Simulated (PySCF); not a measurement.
Planning a geometry optimisation on RuCp(CO)2(PH2), `[O+]#[C-]->[Ru+]1234([PH2])(<-[C-]#[O+])<-[cH]5[cH]->1[cH]->2[cH-]->3[cH]->45`.

Method: PBE0-D3(BJ)/def2-SVP geometry optimisation, gas phase, def2 core potentials past Kr (PySCF 2.14.0). Work: geometry optimisation from a GFN2-xTB start shaken at random, density fitting. A driver script takes a list of jobs; this job's settings line and coordinates (Å) are shown.

Input:
```
{"job": {"xc": "PBE0", "basis": "def2-SVP", "d3": "d3bj", "grid": 1, "maxiter": 30, "shake": 0.03, "kind": "geom"}, "charge": 0, "multiplicity": 1}
Ru     0.128840     0.144380    -0.472850
C      0.693090    -0.882190     1.355380
C     -0.768640    -0.893540     1.328210
C     -1.069780     0.455600     1.375400
C     -0.037190     1.280380     1.481050
C      1.112500     0.504350     1.502610
H      1.374440    -1.739440     1.511000
H     -1.282980    -1.755780     1.374890
H     -2.202610     0.771270     1.593370
H     -0.064710     2.355320     1.748130
H      2.108660     0.814230     1.728600
C      1.534400     0.012600    -1.591530
O      2.347800    -0.081790    -2.320390
C     -0.655130     1.538400    -1.588260
O     -1.026590     2.322470    -2.292260
P     -1.135330    -1.388090    -1.733890
H     -0.929980    -1.042560    -3.091810
H     -0.183100    -2.398680    -1.829930
```

Hardware: one thread of an Arm Neoverse V2, shared host. PySCF's memory limit was set to 2320 MB.

Problem. How large is the basis?

Solution. 210 functions.

Problem. How long does the run take?

Solution. About 15 min. The run took 25 energy-and-gradient evaluations and 200 SCF cycles, 36 s an evaluation on average.

Problem. How much memory does it need at the peak?

Solution. About 1.1 GiB. Peak memory is the resident size of the whole Python process, interpreter and libraries included.

Problem. At this speed, how long would 100 such jobs take on 16 cores, one job a core?

Solution. 100/16 gives 7 rounds of 15 min, about 1.8 h of wall time and 25 core-hours, if the jobs don't slow each other.

Other jobs ran on the host; a repeat could differ by tens of per cent or more.

The run converged: final energy -856.73870 Eh after 24 steps; dipole 3.69 D.
